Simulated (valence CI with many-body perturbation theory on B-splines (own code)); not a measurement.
**Ts44+: fill in the table**

Computed by configuration interaction combined with many-body perturbation theory (CI+MBPT): five valence electrons over a frozen Dirac-Fock core [Xe] 4f14, a basis of 7 s, 7 p, 8 d, 6 f, 4 g, 1 h functions for each j, with the one-electron correlation potential Σ1, the two-electron term Σ2, the three-electron term Σ3, Breit, model QED; selected CI, second order for the rest, scaled by the run's own slope (own B-spline code, finite nucleus).

The last digits are not significant, and no measured levels were compared; by estimate large intervals hold to a few tenths of a per cent, small ones and those within an open d or f shell to about a per cent. Excitations out of the core, of the other parity, are not computed and may begin above about 145 eV (a cautious bound); beyond it only levels of the ground parity were kept, without lifetimes. The start configuration was taken from a lighter ion of the sequence.

| Level | E (cm⁻¹) |
| --- | --- |
| (5d3/2^4 5d5/2) J=5/2 | 0 |
| (5d3/2^3 5d5/2^2) J=5/2 [a] | ? |
| (5d3/2^3 5d5/2^2) J=7/2 [a] | 410930 |
| (5d3/2^3 5d5/2^2) J=3/2 [a] | 415700 |
| (5d3/2^3 5d5/2^2) J=11/2 | 419220 |
| (5d3/2^3 5d5/2^2) J=9/2 | 432160 |
| (5d3/2^3 5d5/2^2) J=5/2 [b] | ? |
| (5d3/2^3 5d5/2^2) J=7/2 [b] | ? |
| (5d3/2^3 5d5/2^2) J=1/2 | 455050 |
| (5d3/2^3 5d5/2^2) J=3/2 [b] | ? |
| (5d3/2^2 5d5/2^3) J=5/2 [a] | 786150 |
| (5d3/2^2 5d5/2^3) J=7/2 [a] | 812610 |
| (5d3/2^2 5d5/2^3) J=11/2 | 817890 |
| (5d3/2^2 5d5/2^3) J=9/2 [a] | 821310 |
| (5d3/2^2 5d5/2^3) J=1/2 [a] | 831150 |
| (5d3/2^2 5d5/2^3) J=13/2 | 835770 |
| (5d3/2^2 5d5/2^3) J=3/2 [a] | ? |
| (5d3/2^2 5d5/2^3) J=5/2 [b] | 839840 |
| (5d3/2^2 5d5/2^3) J=9/2 [b] | 858210 |
| (5d3/2^2 5d5/2^3) J=7/2 [b] | ? |

Levels are named by their leading jj configuration (3d3/2^4 stands for four electrons in 3d with j = 3/2), which in mixed levels can hold well under half, so a name can repeat and another be missing. Letters in brackets count levels of one name in rising energy.

**Question.** The levels stand in rising order. What does the calculation give for the missing energies?

**Answer.** (5d3/2^3 5d5/2^2) J=5/2 [a] 379100; (5d3/2^3 5d5/2^2) J=5/2 [b] 442350; (5d3/2^3 5d5/2^2) J=7/2 [b] 453450; (5d3/2^3 5d5/2^2) J=3/2 [b] 505720; (5d3/2^2 5d5/2^3) J=3/2 [a] 838010; (5d3/2^2 5d5/2^3) J=7/2 [b] 863270.

The run behind this took 7.3 min of wall time on one thread of Intel Xeon at 2.3 GHz. The host was shared, so the time is rough.
